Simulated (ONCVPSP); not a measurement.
**thorium (Th): one change to an ONCV potential, before and after**

```
Element                 : thorium
Generator               : ONCVPSP 4.0.1
Type                    : optimised norm-conserving Vanderbilt (ONCV)
Functional              : Wu-Cohen
Relativity              : scalar-relativistic
Frozen core             : [Xe] 4f14 5d10 6s2
Valence charge          : 10
Reference configuration : 6p6 6d2 7s1.5 (charge +0.5)
Partial waves           : 7s: rc 3.65 bohr, ncon 4, nbas 8, qcut 1.8 1/bohr, 1 projector; 6p: rc 2.85 bohr, ncon 3, nbas 7, qcut 4.2 1/bohr, 2 projectors, debl 2.7 Ha; 6d: rc 4.00 bohr, ncon 4, nbas 9, qcut 3.3 1/bohr, 1 projector; f scattering state at 0.13 Ha: rc 3.10 bohr, ncon 4, nbas 9, qcut 4.2 1/bohr, 3 projectors, debl 0.7 Ha
Local potential         : polynomial inside 1.90 bohr (lpopt 5, dvloc0 0 Ha)
Core correction         : none
```

In the f channel the program set the typed energies aside and used -0.246, 0.454, 1.154 Ha.

Change: s: rc 3.22.

Cutoffs: the cutoffs (Ha) at which the residual kinetic energy of the hardest occupied pseudo-wave falls to 1 and 0.1 mHa per electron; they do not see the model core or the augmentation charge, which bear on the density cutoff. Errors are all-electron minus pseudo energies relative to the spin-unpolarised reference configuration.

Problem. How do hardness, ghosts and transferability respond?

Solution. The potential gets softer (4.4 Ha and 8.6 Ha → 4.4 Ha and 5.2 Ha); both files keep a bound ghost (s); the lowest positive-energy flag moves from s at 1.6 eV to f at 38.2 eV; the number of tests with a reliable result goes from 3 to 1.

| quantity | base | changed |
| --- | --- | --- |
| cutoff, loose | 4.4 Ha | 4.4 Ha |
| cutoff, tight | 8.6 Ha | 5.2 Ha |
| loose cutoff by channel | s 1.8 Ha, p 4.4 Ha, d 3.8 Ha | s 1.8 Ha, p 4.4 Ha, d 3.8 Ha |
| bound ghosts | s | s |
| GHOST(+) flags under 300 eV | s at 1.6 eV, f at 38.2 eV, f at 222.0 eV | f at 38.2 eV, f at 222.0 eV |
| tests with a reliable result | 3 of 4 | 1 of 4 |
| error for 6p6 6d2 7s2, meV [ΔE -2.84 eV] | +1.5 | +1.4 |
| p: phases at 2.89 bohr within 0.05 rad from the reference energy up to (Ha; the scan ends near 5) | 3.1 | 3.1 |
| d: phases at 4.06 bohr within 0.05 rad from the reference energy up to (Ha; the scan ends near 5) | 1.5 | 1.5 |
| f: phases at 3.14 bohr within 0.05 rad from the reference energy up to (Ha; the scan ends near 5) | 1.4 | 1.4 |

Base: The cutoffs count occupied waves only; projector 3 of the f channel, the hardest unoccupied one, needs 24 Ha at the loose tolerance. Changed file: The cutoffs count occupied waves only; projector 3 of the f channel, the hardest unoccupied one, needs 24 Ha at the loose tolerance. A true bound ghost makes a file unfit for plane-wave use even where its test errors are small: the radial tests pick states by their node count and pass the ghost by.

Of two timed runs behind this, the shorter took 6.2 s of wall time and the longer 6.9 s, on one thread (processor not recorded).
